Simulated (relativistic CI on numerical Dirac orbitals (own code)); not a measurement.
## Level scheme of Th⁸¹⁺

These numbers are calculated, not measured: Dirac-Coulomb-Breit CI, orbitals from a KLI potential per configuration, a model potential for QED, unscaled Slater integrals (own radial code, finite nucleus).

CI space (outside the closed core 1s2): 2s2 2p5, 2s 2p6, 2s2 2p4 3s, 2s2 2p4 3p, 2p6 3s, 2s2 2p4 3d, 2p6 3p, 2p6 3d, 2s 2p5 3s, 2s 2p5 3p, 2s 2p5 3d, 2s2 2p4 4s, 2s2 2p4 4p, 2s2 2p4 4d, 2s2 2p4 4f, 2s2 2p3 3s2. Levels of other configurations are missing.

The lowest level is 2s2 2p5 2P°_3/2, with 100 % of that term; Hund's rules for 2s2 2p5 give 2P° with J = 3/2, in agreement.

```tsv
No.	Configuration	Term	J	E (eV)	%	Next component (%)	Lifetime (s)
1	2s2 2p5	2P°	3/2	0.0	100		
2	2s2 2p5	2P°	1/2	3514.5	100		2.64e-12
3	2s 2p6	2S	1/2	4175.3	100		6.52e-15
4	2p4(3P) 3s	4P	5/2	12507.5	67	33 2D	9.33e-15
5	2p4(3P) 3s	2P	3/2	12522.2	56	33 2D	1.56e-15
6	2p4(1S) 3s	2S	1/2	12595.8	66	23 4P	3.12e-15
7	2p4(3P) 3p	4P°	3/2	12697.4	30	26 2P°	4.73e-13
8	2p4(3P) 3p	2D°	5/2	12697.9	37	26 4D°	1.74e-13
9	2p4(1S) 3p	2P°	1/2	12780.0	74	19 4D°	2.22e-13
10	2p4(3P) 3p	4D°	7/2	13695.9	67	33 2F°	7.60e-14
11	2p4(3P) 3p	2D°	5/2	13696.6	51	39 4P°	7.66e-14
12	2p4(1D) 3p	2P°	1/2	13697.9	51	37 2S°	7.77e-14
13	2p4(3P) 3p	2P°	3/2	13762.5	49	28 2D°	5.33e-14
14	2p4(1S) 3p	2P°	3/2	13797.7	71	12 4D°	7.85e-14
15	2p4(3P) 3d	2F	7/2	13884.4	38	29 2G	1.25e-13
16	2p4(3P) 3d	4D	3/2	13884.4	31	31 2D	1.30e-14
17	2p4(3P) 3d	4D	5/2	13886.0	32	28 2F	3.45e-15
18	2p4(3P) 3d	4P	1/2	13891.2	53	25 2P	1.06e-15
19	2p4(1S) 3d	2D	3/2	13969.7	70	17 4F	9.28e-15
20	2p4(3P) 3d	4F	9/2	14103.2	67	33 2G	2.43e-12
21	2p4(1D) 3d	2F	7/2	14103.3	50	40 4D	9.98e-13
22	2p4(3P) 3d	2P	1/2	14122.1	64	21 2S	5.83e-16
23	2p4(3P) 3d	2D	5/2	14152.5	52	20 4P	2.54e-16
24	2p4(3P) 3d	2P	3/2	14153.4	47	32 2D	2.19e-16
25	2p4(1S) 3d	2D	5/2	14204.2	70	10 4D	4.41e-16
26	2p4(3P) 3s	4P	3/2	16042.9	88	10 2P	1.81e-14
27	2p4(3P) 3s	2P	1/2	16055.6	67	33 4P	1.80e-15
28	2p4(1D) 3s	2D	5/2	16061.7	67	33 4P	8.92e-15
29	2p4(1D) 3s	2D	3/2	16071.1	65	34 2P	2.06e-15
30	2p4(3P) 3p	4P°	1/2	16223.8	51	27 4D°	1.18e-12
```

Energies count from the lowest computed level; ° marks odd parity; lifetimes are radiative, by E1, M1, E2, M2 decay to levels of this space only. Percentages are summed over parent terms; the parents shown are those of the largest component, closed shells are left out there.

The mean weight of the leading LS term, summed over parents, in these 30 levels is 61 %, and that of the leading jj configuration (from the same eigenvectors) 100 %, so jj coupling describes them better and the LS labels are nominal.

At this charge energies of transitions that change n are usually good to better than 1 %, and those within a shell (Δn = 0) to a few per cent.

LS names give the leading component of a level, which can be under half, so a name can repeat, a term be missing and a line seem to break the LS rules.

Run time: the calculation behind this took 0.91 s of wall time on one thread (processor not recorded).
